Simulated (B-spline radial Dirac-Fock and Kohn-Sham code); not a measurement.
**Scattering functions of W⁺**

System: tungsten as W⁺ in the configuration [Xe] 4f14 5d3 6s1 6p1 (an excited configuration).

The computed values come from a radial B-spline solver: Dirac-Fock densities. f₀ is the Fourier transform of the spherical electron density, S the Waller-Hartree incoherent function, and s = sin θ/λ.

```
s (Å⁻¹)      f₀       S
      0  73.000   0.000
   0.05  71.893   1.378
    0.1  69.181   4.068
   0.15  65.851   6.726
    0.2  62.401   9.243
   0.25  58.961  11.663
    0.3  55.589  13.979
   0.35  52.341  16.187
    0.4  49.265  18.294
   0.45  46.388  20.299
    0.5  43.719  22.187
    0.6  38.963  25.581
    0.7  34.870  28.518
    0.8  31.318  31.136
    0.9  28.231  33.539
      1  25.572  35.772
    1.1  23.311  37.860
    1.2  21.417  39.823
    1.4  18.551  43.433
    1.6  16.574  46.652
    1.8  15.104  49.451
      2  13.869  51.823
    2.5  11.090  56.224
      3   8.681  59.247
    3.5   6.921  61.521
      4   5.803  63.319
      5   4.643  65.964
      6   3.893  67.775
```

f₀ starts at the number of electrons, 73, and has fallen to half at s ≈ 0.66 Å⁻¹. The sum of ⟨r²⟩ over the electrons is 63.68 bohr².
